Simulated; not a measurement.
Correlation energies from several functionals, in hartree. Species: Ne3+ [He] 2s2 2p3; In2+ [Kr] 4d10 5s1; Au [Xe] 4f14 5d10 6s1; Yb+ [Xe] 4f14 6s1; Ra2+ [Rn]. Method: non-relativistic Kohn-Sham, exchange-only B88, spin-polarised, spherical densities, point nucleus; computed with a radial shooting solver on a logarithmic mesh with Libxc functionals. Every spin shell is full or empty, so the densities are truly spherical. Functionals are evaluated on that one density, not self-consistently.

functional	Ne3+	In2+	Au	Yb+	Ra2+
PW92	-0.51003	-4.5648	-8.2017	-7.0690	-9.1239
VWN5	-0.51297	-4.5851	-8.2353	-7.0988	-9.1600
PBE	-0.19875	-2.5388	-4.8297	-4.1023	-5.3933
PBEsol	-0.24080	-2.8715	-5.4064	-4.6055	-6.0297
LYP	-0.22683	-2.4146	-4.2820	-3.7073	-4.7179
AM05	-0.45611	-4.2536	-7.7266	-6.6412	-8.6109
OP (B88)	-0.22958	-2.3498	-4.1959	-3.6253	-4.6344
TPSS	-0.20424	-2.5393	-4.8265	-4.1003	-5.3909
r2SCAN	-0.20251	-2.5436	-4.8863	-4.1851	-5.4362
Tao-Mo	-0.17223	-2.4528	-4.7209	-4.0046	-5.2759

Cost: 5 timed runs behind this took 0.13 to 0.43 s of wall time each (median 0.41 s), on one thread (processor not recorded).
